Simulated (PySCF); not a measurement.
## Distorted geometries of [Yb(HCS2)]2+

[Yb(HCS2)]2+ (singlet in the valence; each metal's 4f electrons, 13 of them, lie in its core potential, out of spins and levels). PySCF 2.14.0, RKS r2SCAN, Yb lcecp-1-SVP with ECP59, S def2-SVP, C def2-SVP, H def2-SVP; non-relativistic Hamiltonian with scalar-relativistic core potentials where named; density fitting; no spin-orbit coupling. Relaxed geometry:

```xyz
5

Yb    0.0000    0.0000   -0.3928
S     1.5649    0.0000    1.5510
S    -1.5649    0.0000    1.5510
C     0.0000    0.0000    2.2523
H     0.0000    0.0000    3.3623
```

Order these distorted geometries by energy above the relaxed one, lowest first.
A.
```xyz
5

Yb   -0.0199    0.0383   -0.3840
S     1.5483    0.0301    1.5967
S    -1.5712   -0.0593    1.5285
C     0.0340    0.0596    2.2387
H     0.0088   -0.0687    3.3438
```
B.
```xyz
5

Yb    0.0041    0.0752   -0.2690
S     1.7539   -0.0466    1.4446
S    -1.5268   -0.0149    1.6026
C    -0.0734   -0.0367    2.2549
H    -0.1577    0.0229    3.2906
```
C.
```xyz
5

Yb   -0.0228    0.0191   -0.3340
S     1.5824   -0.0272    1.5487
S    -1.5665   -0.0141    1.5684
C    -0.0307    0.0136    2.2143
H     0.0376    0.0085    3.3261
```

C (0.07 eV), A (0.11 eV), B (0.92 eV).

Which forces (eV/Å) act in the one that lies 0.92 eV up?


```
Yb   1.22 -0.01 -1.19
S   -2.81  0.03  1.13
S   -3.61 -0.06 -0.62
C    4.17  0.07 -2.16
H    1.03 -0.03  2.83
```
Forces carry noise of the integration grid, about 0.01 to 0.03 eV/Å.

No frequency check is given that shows the relaxed geometry to be a minimum. An lcecp potential fixes the number of 4f electrons, so in runs with it no electron can move into or out of that shell.

Run times: 4 timed runs behind this (inputs of 5 atoms) needed 3.9 to 21 s of wall time each, on 2 threads of Arm Neoverse V1. The hosts were shared, so the times are rough.
